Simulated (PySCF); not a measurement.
Caution: the restricted solution is unstable towards spin-unrestricted orbitals, so a lower, broken-symmetry PBE solution exists; the orbital energies, dipole and total energy below are those of the restricted one. This singlet lies 0.28 eV below the relaxed triplet at the level composite: frozen-core CCSD(T) with HF/cc-pVQZ and the correlation energy extrapolated as X^-3 from cc-pVTZ and cc-pVQZ, plus CCSDT(Q) minus CCSD(T) in cc-pVDZ.

**CHCl, SMILES `[CH]Cl` (lower singlet) (charge 0, multiplicity 1)**

The numbers are results of PySCF with PBE-D3(BJ)/def2-TZVP // PBE0-D3(BJ)/def2-TZVP, not measurements.

The HOMO is -5.59 eV and the dipole moment is 1.70 D. The LUMO comes out as -4.41 eV. The HOMO–LUMO gap is 1.18 eV, the total energy is -498.5575 Ha and the cost is about 3 core-seconds (a rough figure).

Bonded distances (Å): C1–Cl2 1.682, C1–H3 1.112. Angles (°): Cl2–C1–H3 102.4.
